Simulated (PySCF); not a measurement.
**Spin states and ions at one geometry of Ra(SH)2**

PySCF 2.14.0, RKS BP86, Ra CRENBL with ECP78, S def2-SVP, H def2-SVP; non-relativistic Hamiltonian with scalar-relativistic core potentials where named; density fitting; no spin-orbit coupling; singlets restricted, open shells unrestricted. The geometry is relaxed for charge 0, singlet, vacuum:

```xyz
5

Ra   -1.7169    0.0000    0.0000
S    -0.0657    0.3876    2.4088
H     1.1695    0.2130    1.8562
S    -0.0657   -0.3876   -2.4088
H     1.1695   -0.2130   -1.8562
```

Energies count from the relaxed state; an electron taken off or put on is at rest in vacuum. Charges and spins are Mulliken's.

Task: Order these states by energy, lowest first.
A. charge -1, doublet, vacuum
B. charge +1, doublet, vacuum
C. charge 0, triplet, vacuum
D. charge 0, singlet, vacuum

Result: A (-1.03 eV), D (0.00 eV), C (2.78 eV), B (7.46 eV).

Task: How do charge and spin on the first atom follow?

Result: 
| state | spin squared | charge on Ra1 (e) | spin on Ra1 (e) | dipole about the centre of mass (D) |
| --- | --- | --- | --- | --- |
| charge 0, singlet, vacuum | 0.00 | 0.85 | 0.00 | 6.94 |
| charge 0, triplet, vacuum | 2.00 | 0.37 | 1.01 | 0.37 |
| charge +1, doublet, vacuum | 0.75 | 1.25 | 0.01 | 2.56 |
| charge -1, doublet, vacuum | 0.75 | -0.02 | 0.98 | 0.72 |

With an electron taken off (doublet) the charges change, summed by element, by Ra +0.40 e, S +0.49 e, H +0.11 e. The vertical ionisation energy is 7.46 eV, against −ε(HOMO) = 4.91 eV of the relaxed state. The level lies 2.5 eV too high, as is usual for semilocal functionals and global hybrids, which keep a self-interaction error.

With an electron put on (doublet) the charges change, summed by element, by Ra -0.87 e, S -0.06 e, H -0.07 e. The vertical electron affinity is 1.03 eV, against −ε(LUMO) = 2.39 eV of the relaxed state. The basis has no diffuse functions, which an added electron needs. The added electron's level lies above zero.

Open shells may have lower solutions than those found. Hard to converge, so the more doubtful: charge 0, triplet, vacuum; charge +1, doublet, vacuum.

Time and hardware: 5 timed runs behind this (inputs of 5 atoms) took 2.3 s to 3 min of wall time each (median 23 s), on 2 threads of Intel Xeon Platinum 8259CL (Skylake/Cascade Lake). The hosts were shared with other jobs.
